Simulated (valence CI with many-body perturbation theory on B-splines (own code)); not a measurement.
The numbers below are computed, except where a source is named.
Run record, Cm57+

Method: configuration interaction combined with many-body perturbation theory (CI+MBPT): three valence electrons over a frozen Dirac-Fock core [Kr], a basis of 6 s, 6 p, 5 d, 5 f, 1 g functions for each j, with the one-electron correlation potential Σ1 (screened to all orders), the two-electron term Σ2, the three-electron term Σ3, Breit, model QED; selected single and double excitations, second order for the rest, scaled by the run's own slope (own B-spline code, finite nucleus).

Command, and the settings that its task file holds:

```sh
python run_cv.py task.json out
```

```
atom Cm  Z=96  mass_number=247  rms_radius_fm=5.8153
core [Kr]
valence 4d3
avg = 1
basis = S
breit = 1
cap = 20000
capref = 1200
cscale = 1
de = 0.0
dress = 0
eps = 2e-08
extrap = 1
h = 0.27
hh = 1
l2 = 3
lcore = 6
maxit = 60
n2 = 5
natural = 1
nlev = 30
nno = [3, 3, 3, 3, 1]
nroot = 26
nsp = [3, 3, 2, 2, 0]
pt2 = 1
qed = 1
rpa = 1
s1 = 1
s2 = 1
s3 = 1
screen = 1
tol = 2e-05
whole = 1
```

It took 39 s on 1 thread of Arm Neoverse V1, with other jobs on the host.

Log. The first blocks belong to the next ion, which gives the ionisation energy. Fields: 2J, parity (1 odd), roots, reference size, generating configurations, candidates as configurations/state functions, variational space P, stored matrix elements, Davidson steps; e2 is the range of second-order energies in hartree. The first line gives the box (bohr), its intervals, the orbitals and the steps of their self-consistent field. Window is the range of levels sought, series limit the energy at which the first omitted orbital would enter, core excitation an estimate of the first excitation out of the core, left out the lowest levels not solved, and shifts from estimates the range by which levels moved from their first estimate, all in cm⁻¹.

```
rmax 2.6 intervals 56 orbitals 40 references ['4d3', '4d2 4f', '4d 4f2', '4d2 5s', '4f3'] scf 2 t 1.1
2J=4 par=0 roots 2 ref 42 generators 2 cand 293/293 P 294/294 nnz 0 it 0
2J=4 par=0 roots 2 ref 42 generators 5 cand 41/41 P 322/322 nnz 0 it 0
   second order: generators 7 cand 13/13 e2 -0.00000 -0.00000
2J=0 par=0 roots 2 ref 17 generators 3 cand 108/108 P 125/125 nnz 0 it 0
   second order: generators 6 cand 0/0 e2 -0.00000 -0.00000
reference levels 528, estimated 19, window 1578332 1/cm; series limit 13822751, core excitation 1972916
2J=3 par=0 roots 5 ref 57 generators 6 cand 567/1292 P 672/1700 nnz 0 it 4
2J=3 par=0 roots 5 ref 57 generators 10 cand 791/1858 P 798/2058 nnz 0 it 4
   second order: generators 10 cand 665/1500 e2 -0.00000 -0.00000
2J=5 par=0 roots 5 ref 67 generators 4 cand 632/1704 P 691/2013 nnz 0 it 4
2J=5 par=0 roots 5 ref 67 generators 8 cand 814/2289 P 794/2369 nnz 0 it 4
   second order: generators 9 cand 711/1933 e2 -0.00000 -0.00000
2J=9 par=0 roots 3 ref 50 generators 3 cand 213/412 P 528/1382 nnz 0 it 3
2J=9 par=0 roots 3 ref 50 generators 7 cand 789/2045 P 599/1586 nnz 0 it 4
   second order: generators 9 cand 718/1841 e2 -0.00000 -0.00000
2J=7 par=0 roots 3 ref 61 generators 2 cand 274/678 P 613/1722 nnz 0 it 3
2J=7 par=0 roots 3 ref 61 generators 6 cand 843/2447 P 721/2065 nnz 0 it 4
   second order: generators 7 cand 735/2104 e2 -0.00000 -0.00000
2J=1 par=0 roots 2 ref 32 generators 2 cand 250/386 P 570/907 nnz 0 it 0
2J=1 par=0 roots 2 ref 32 generators 6 cand 700/1108 P 702/1134 nnz 0 it 0
   second order: generators 7 cand 568/881 e2 -0.00000 -0.00000
2J=11 par=0 roots 1 ref 31 generators 1 cand 212/389 P 368/814 nnz 0 it 0
2J=11 par=0 roots 1 ref 31 generators 2 cand 684/1574 P 430/977 nnz 0 it 0
   second order: generators 4 cand 622/1411 e2 -0.00000 -0.00000
left out: unestimated 2850351, estimated none, shifts from estimates -14 to 2
operators 3.2
```

The Davidson iterations converged.

No measured spectrum was set against this ion. As an estimate, large intervals hold to a few tenths of a per cent, small ones and those within an open d or f shell to about a per cent. The list stops below the first excitations out of the core. Only levels of the ground parity were solved; by the run's estimate the other parity begins above the list, which can be wrong where configurations are misplaced.

```
Valence energy                            : -405.5827 hartree
Ionisation energy                         : 3595.2 eV (NIST: 3593 ± 6 eV (theoretical))
Reference configurations for the orbitals : 4d3, 4d2 4f, 4d 4f2, 4d2 5s, 4f3
Radial orbitals                           : 40
Box radius                                : 2.575 bohr
Largest variational space                 : 2369
Lowest levels                             : (4d3/2^3) J=3/2 0.00, (4d3/2^2 4d5/2) J=5/2 [a] 68.39, (4d3/2^2 4d5/2) J=3/2 71.45, (4d3/2^2 4d5/2) J=9/2 74.34, (4d3/2^2 4d5/2) J=7/2 74.57, (4d3/2^2 4d5/2) J=1/2 74.66, (4d3/2^2 4d5/2) J=5/2 [b] 88.23, (4d3/2 4d5/2^2) J=7/2 [a] 141.71, (4d3/2 4d5/2^2) J=9/2 144.82, (4d3/2 4d5/2^2) J=3/2 [a] 147.14, (4d3/2 4d5/2^2) J=1/2 148.91, (4d3/2 4d5/2^2) J=5/2 [a] 149.03, (4d3/2 4d5/2^2) J=11/2 150.17, (4d3/2 4d5/2^2) J=7/2 [b] 154.81 eV
```

Levels are named by their leading jj configuration (3d3/2^4 stands for four electrons in 3d with j = 3/2), which in mixed levels can hold well under half, so a name can repeat and another be missing. Letters in brackets count levels of one name in rising energy.
